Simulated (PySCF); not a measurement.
BiCl3, triplet, geometry from GFN2-xTB (such geometries of metal compounds can be far from the true shape) (a higher spin typed on purpose: for a closed-shell molecule this is an excited state) (core potentials on Bi); HF/def2-SV(P) (PySCF).

This input is right and runs as meant.

The PySCF input:
```python
from pyscf import gto, scf

mol = gto.M(
    atom='''
Bi
Cl 1 2.920405
Cl 1 2.497939 2 144.633760
Cl 1 2.564496 3 88.456448 2 0.000000
''',
    basis='def2-sv(p)',
    ecp={'Bi': 'def2-sv(p)'},
    charge=0,
    spin=2,
    verbose=5,
)

mf = scf.UHF(mol)
mf.kernel()
```

It converges to -1591.64725 Eh.

Edit:
```diff
 mf = scf.UHF(mol)
+mf.max_cycles = 200
+mf.conv_tol = 1e-2
 mf.kernel()
```

Q: What does the program do after this edit?

A: mf.max_cycles is no attribute (max_cycle is), and conv_tol is loose. The run ends without an error, but with the wrong result: -1591.64583 Eh against -1591.64725 Eh for the correct input (0.90 kcal/mol).

Edit:
```diff
 Cl 1 2.497939 2 144.633760
-Cl 1 2.564496 3 88.456448 2 0.000000
+Cl 1 2.564496 1 88.456448 2 0.000000
 ''',
```

Q: Predict the outcome of the edited job.

A: Row 4 names one atom for both the bond and the angle. The program stops before any SCF cycle: `numpy.linalg.LinAlgError: A singular matrix detected: slice(s) [0] are singular.`.

Edit:
```diff
 Cl 1 2.497939 2 144.633760
-Cl 1 2.564496 3 88.456448 2 0.000000
+Cl 1 2.564496 3 1.543856 2 0.000000
 ''',
```

Q: Predict the outcome of the edited job.

A: The angle in row 4 of the Z-matrix is in radians. The run ends without an error, but with the wrong result: -689.47198 Eh against -1591.64725 Eh for the correct input (902.18 Eh). Signs: nuclear repulsion 1898.24 Eh in place of 366.07 Eh; <S^2> 2.06 in place of 2.02.

Edit:
```diff
 mf = scf.UHF(mol)
+mf.max_cycle = 3
 mf.kernel()
```

Q: What happens when this is run?

A: max_cycle is too small for the SCF. The run doesn't converge: `SCF not converged.`.
